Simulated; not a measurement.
One start relaxed at several levels (unnamed code in def2-TZVP with def2 ECPs; PBE unrestricted, r2SCAN unrestricted, B3LYP (VWN5) unrestricted, PBE0 unrestricted): OsO, multiplicity 1.

```xyz
2

Os    -0.0074     0.0199    -0.9449
O      0.0074    -0.0199     0.9449
```
Charge 0, spin multiplicity 1.

Bonds are judged by distance (1.2 times the sum of covalent radii, 1.32 for bridging hydrogen, 1.5 where pieces are held stiffly; atoms across a flat four-ring of two O, N, S or halogen bridges, and doubly bridged s-block atoms, are not joined).

The multiplicity alone is fixed; the levels may sit in different spatial states. CCSD(T) was run as well and is left out as doubtful (T1 = 0.080).

```csv
level,first stationary point,lowering from it (kcal/mol),final structure,point group,O–Os bonds (Å),lowest mode (cm⁻¹),"rough cost (core-s, shared machine)"
PBE,minimum,0.0,same bonds,C∞v,1.647,998,90
r2SCAN,minimum,0.0,same bonds,C∞v,1.651,1016,200
B3LYP (VWN5),minimum,0.0,same bonds,C∞v,1.641,1013,100
PBE0,minimum,0.0,same bonds,C∞v,?,?,100
```

### Question
Estimate the withheld PBE0 entries.

### Answer

- PBE0, O–Os bonds (Å): 1.631
- PBE0, lowest mode (cm⁻¹): 1043

Spin–orbit coupling is left out, which matters for heavy atoms.
PBE: At this level the state lies 0.03 kcal/mol above the end found at multiplicity 5.
PBE, B3LYP (VWN5): With <S²> = 1.09, this M_S = 0 solution mixes singlet and triplet and is not a pure singlet.
r2SCAN: At this level the state lies 7.36 kcal/mol above the end found at multiplicity 5.
r2SCAN: With <S²> = 1.26, this M_S = 0 solution mixes singlet and higher spin states and is not a pure singlet.
B3LYP (VWN5): At this level the state lies 3.70 kcal/mol above the end found at multiplicity 5.
PBE0: At this level the state lies 7.47 kcal/mol above the end found at multiplicity 5.
PBE0: With <S²> = 1.19, this M_S = 0 solution mixes singlet and higher spin states and is not a pure singlet.
